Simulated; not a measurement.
Reactions of F$_{2}$H$_{4}$O$_{2}$Si$_{2}$ (`O[SiH](F)O[SiH2]F`).

Calculated with an electronic-structure code (gas phase, PBE0-D4/def2-TZVP geometries, no zero-point term in ΔE). CCSD(T)/CBS adds triple-zeta CCSD(T) − MP2 to the extrapolated MP2 energy (def2 sets, frozen cores). This one scheme is used for every species. Functionals use def2-TZVPP. def2 core potentials past Kr. For Br, Se, W outer-core shells are correlated without core-valence functions, which leaves a few kJ/mol of doubt a bond. Scalar relativity is left out up to krypton. One conformer a species, not always the lowest.

```json
{"reaction": "`O[SiH](F)O[SiH2]F` + `C[SeH]` → `C[Se][SiH](O)F` + `O[SiH2]F`", "PBE-D4 (kJ/mol)": "51", "PBE0-D4 (kJ/mol)": "59", "r2SCAN-D4 (kJ/mol)": "66", "ωB97X-V (kJ/mol)": "70", "CCSD(T)/CBS(def2) (kJ/mol)": "69"}
{"reaction": "`O[SiH](F)O[SiH2]F` + `O=C[SiH2]Br` → `O[SiH](F)[SiH2]Br` + `O=CO[SiH2]F`", "PBE-D4 (kJ/mol)": "76", "PBE0-D4 (kJ/mol)": "86", "r2SCAN-D4 (kJ/mol)": "95", "ωB97X-V (kJ/mol)": "97", "CCSD(T)/CBS(def2) (kJ/mol)": "113"}
{"reaction": "`O[SiH](F)O[SiH2]F` + `BN[SiH3]` → `O[SiH](F)N[SiH3]` + `BO[SiH2]F`", "PBE-D4 (kJ/mol)": "59", "PBE0-D4 (kJ/mol)": "60", "r2SCAN-D4 (kJ/mol)": "61", "ωB97X-V (kJ/mol)": "58", "CCSD(T)/CBS(def2) (kJ/mol)": "60"}
{"reaction": "`O[SiH](F)O[SiH2]F` + `O[SiH](F)F` → `F[SiH2]O[SiH](F)F` + `O[SiH](O)F`", "PBE-D4 (kJ/mol)": "2", "PBE0-D4 (kJ/mol)": "1", "r2SCAN-D4 (kJ/mol)": "1", "ωB97X-V (kJ/mol)": "1", "CCSD(T)/CBS(def2) (kJ/mol)": "1"}
{"reaction": "`O[SiH](F)O[SiH2]F` + `CC(=O)O` → `O=C(O)C[SiH2]F` + `O[SiH](O)F`", "PBE-D4 (kJ/mol)": "114", "PBE0-D4 (kJ/mol)": "120", "r2SCAN-D4 (kJ/mol)": "126", "ωB97X-V (kJ/mol)": "125", "CCSD(T)/CBS(def2) (kJ/mol)": "128"}
{"reaction": "`O[SiH](F)O[SiH2]F` + `O[SiH](O)N[SiH](O)Cl` → `O[Si@H](F)N[Si@H](O)Cl` + `O[SiH](O)O[SiH2]F`", "PBE-D4 (kJ/mol)": "0", "PBE0-D4 (kJ/mol)": "0", "r2SCAN-D4 (kJ/mol)": "-1", "ωB97X-V (kJ/mol)": "-1", "CCSD(T)/CBS(def2) (kJ/mol)": "-1"}
{"reaction": "`O[SiH](F)O[SiH2]F` + `O[Si](O)(O)O` → `O[Si](O)(O)O[SiH2]F` + `O[SiH](O)F`", "PBE-D4 (kJ/mol)": "-1", "PBE0-D4 (kJ/mol)": "-1", "r2SCAN-D4 (kJ/mol)": "-1", "ωB97X-V (kJ/mol)": "0", "CCSD(T)/CBS(def2) (kJ/mol)": "0"}
{"reaction": "`O[SiH](F)O[SiH2]F` + `C[SiH](N)O` → `C[Si@H](O)N[Si@@H](O)F` + `O[SiH2]F`", "PBE-D4 (kJ/mol)": "37", "PBE0-D4 (kJ/mol)": "40", "r2SCAN-D4 (kJ/mol)": "43", "ωB97X-V (kJ/mol)": "43", "CCSD(T)/CBS(def2) (kJ/mol)": "45"}
{"reaction": "`O[SiH](F)O[SiH2]F` + `CO[SiH](F)S` → `CO[SiH](F)S[SiH2]F` + `O[SiH](O)F`", "PBE-D4 (kJ/mol)": "38", "PBE0-D4 (kJ/mol)": "43", "r2SCAN-D4 (kJ/mol)": "50", "ωB97X-V (kJ/mol)": "55", "CCSD(T)/CBS(def2) (kJ/mol)": "55"}
{"reaction": "`O[SiH](F)O[SiH2]F` + `[OH][W]([OH])([OH])([F])([F])[Cl]` → `O[SiH](O)O[SiH2]F` + `[OH][W]([OH])([F])([F])([F])[Cl]`", "PBE-D4 (kJ/mol)": "23", "PBE0-D4 (kJ/mol)": "24", "r2SCAN-D4 (kJ/mol)": "23", "ωB97X-V (kJ/mol)": "23", "CCSD(T)/CBS(def2) (kJ/mol)": "34"}
```

Largest T1 diagnostic: 0.022, for `[OH][W]([OH])([OH])([F])([F])[Cl]`.

Wall times of runs on species here (6 to 15 atoms): PBE-D4/def2-TZVPP single point (26 runs), 1.1 to 14 s each on 2 to 4 threads, plus one NVIDIA H100 GPU for 6 of the runs; PBE0-D4/def2-TZVPP single point (26 runs), 1 to 20 s each on 2 to 4 threads, plus one NVIDIA H100 GPU for 6 of the runs; r2SCAN-D4/def2-TZVPP single point (26 runs), 1.6 to 14 s each on 2 to 4 threads, plus one NVIDIA H100 GPU for 6 of the runs; CCSD(T)/def2-TZVPP single point (26 runs), 2.9 s to 16 min each on 2 to 4 threads, plus one NVIDIA H100 GPU for 9 of the runs; PBE0-D4/def2-TZVP relaxation (26 runs), 9 s to 3.6 min each on 2 to 4 threads, plus one NVIDIA H100 GPU for 7 of the runs; PBE0-D4/def2-TZVP vibrational analysis (17 runs), 32 s to 4.1 min each on 2 to 4 threads, plus one NVIDIA H100 GPU for one of the runs. They ran on various AMD EPYC, Arm Neoverse and Intel Xeon processors (where recorded). Some hosts and some GPUs were shared, so the times are rough. The program was a development build.
